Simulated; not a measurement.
**Four-centre ligand exchange**

Start structure (CH$_{6}$ClGa, closed shell), relaxed at PBE0-D4/def2-TZVP:

Ga1  (-1.501, -0.499, -0.608)
Cl2  (-1.955, -1.708, 1.119)
H3  (-0.701, -1.220, -1.730)
H4  (-2.118, 0.930, -0.590)
H5  (0.719, -0.214, 0.998)
C6  (1.250, 0.493, 0.356)
H7  (1.806, -0.046, -0.410)
H8  (0.560, 1.200, -0.113)
H9  (1.939, 1.065, 0.978)
(Å)

The step: GaH₂Cl ([Cl][GaH2]) + CH₄ → CH₅Ga ([CH3][GaH2]) + HCl; bonds formed: Ga1–C6, Cl2–H5; bonds broken: Ga1–Cl2, H5–C6. Computed with an electronic-structure code (basis: def2-TZVPP and def2-QZVPP); correlated methods freeze the cores. Filled d shells of the heavier atoms are correlated. The def2 sets are not built for correlating such inner shells, so the correlated values are less sure here. Extrapolation: Hartree–Fock as exp(−7.88 √X), correlation as X^−2.97. Energies below are by CCSD(T) at an estimated basis limit (MP2 extrapolated from triple and quadruple zeta, plus CCSD(T) − MP2 in triple zeta).

(1) What are the electronic barrier and the energy of the step, from the start structure to the end structure? (An estimate is asked for; the value comes from the calculation.)

The T1 diagnostic stays at or below 0.012.

Answers

(1) The calculation gives: Barrier 1.887 eV; step energy 1.399 eV (uphill); reverse barrier, their difference, 0.488 eV. Barrier and step energy count from the start structure, the reverse barrier from the end structure.

The saddle point: One imaginary mode of 793i cm⁻¹.
```tsv
pair	start (Å)	saddle (Å)	end (Å)
Ga1–C6	3.08	2.10	1.98
Cl2–H5	3.07	1.47	1.28
Ga1–Cl2	2.16	2.53	2.80
H5–C6	1.09	1.57	2.96
```

Zero-point energy (harmonic, PBE0-D4): ZPE is 1.646 eV at the start and 1.523 eV at the saddle, so the barrier goes from 1.887 to 1.764 eV.

Labels in which every atom is bracketed show which atoms are joined, not bond orders.

For scale, one of the runs: CCSD(T)/def2-TZVPP, 205 basis functions (an equivalent command: `dft run in.yaml --threads 4`). Time: 110 s of wall clock on 4 CPU threads; the host was shared. Peak host memory: 2.5 GiB.
